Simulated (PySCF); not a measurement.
Lowest triplet excitation (TDA) (eV) of eight silicon and germanium compounds: TDDFT-PBE beside TDDFT-PBE0, computed with PySCF for isolated molecules in the bases named; differences from unrounded values. The eight are the first of their class met in an unordered collection, after screening for sound electronic states; none was chosen by its value. Each molecule has one DFT geometry for both levels.

```tsv
molecule	basis	TDDFT-PBE0
N-silylprop-2-yn-1-amine (C₃H₇NSi), SMILES C(C#C)N[SiH3]	def2-SVPD	5.14
C₃H₆N₂Si, SMILES C1=NC[SiH2]N=C1	def2-SVPD	2.03
Si(F)3(vinyl) (C₂H₃F₃Si), SMILES F[Si](F)(C=C)F	def2-SVPD	4.14
Si(F)(Cl)2(OMe) (CH₃Cl₂FOSi), SMILES Cl[Si](F)(OC)Cl	def2-SVPD	7.37
C4H5ClSi, SMILES Cl[Si@@H](C#C)C=C	def2-SVPD	4.11
C3H6OSi, SMILES C1=C[SiH2]CO1	def2-SVPD	4.03
chloro(silylmethyl)silane (CH7ClSi2), SMILES [SiH3]C[SiH2]Cl	def2-SVPD	6.98
Cl2FH3OSi2, SMILES F[Si](Cl)(Cl)O[SiH3]	def2-SVPD	7.04
```

**Question.** Estimate the TDDFT-PBE values and say how TDDFT-PBE differs from TDDFT-PBE0 over the set. (An estimate is asked for; the answer gives what the named calculation found.)

**Answer.** 
```csv
molecule,TDDFT-PBE,difference
"N-silylprop-2-yn-1-amine (C₃H₇NSi), SMILES C(C#C)N[SiH3]",4.88,-0.26
"C₃H₆N₂Si, SMILES C1=NC[SiH2]N=C1",1.68,-0.35
"Si(F)3(vinyl) (C₂H₃F₃Si), SMILES F[Si](F)(C=C)F",4.31,0.17
"Si(F)(Cl)2(OMe) (CH₃Cl₂FOSi), SMILES Cl[Si](F)(OC)Cl",6.36,-1.02
"C4H5ClSi, SMILES Cl[Si@@H](C#C)C=C",4.23,0.12
"C3H6OSi, SMILES C1=C[SiH2]CO1",4.03,-0.01
"chloro(silylmethyl)silane (CH7ClSi2), SMILES [SiH3]C[SiH2]Cl",6.44,-0.54
"Cl2FH3OSi2, SMILES F[Si](Cl)(Cl)O[SiH3]",6.29,-0.75
```
TDDFT-PBE lies below TDDFT-PBE0 in 6 and above it in 2 of the eight; the mean signed difference is -0.33 and the largest -1.02 eV.
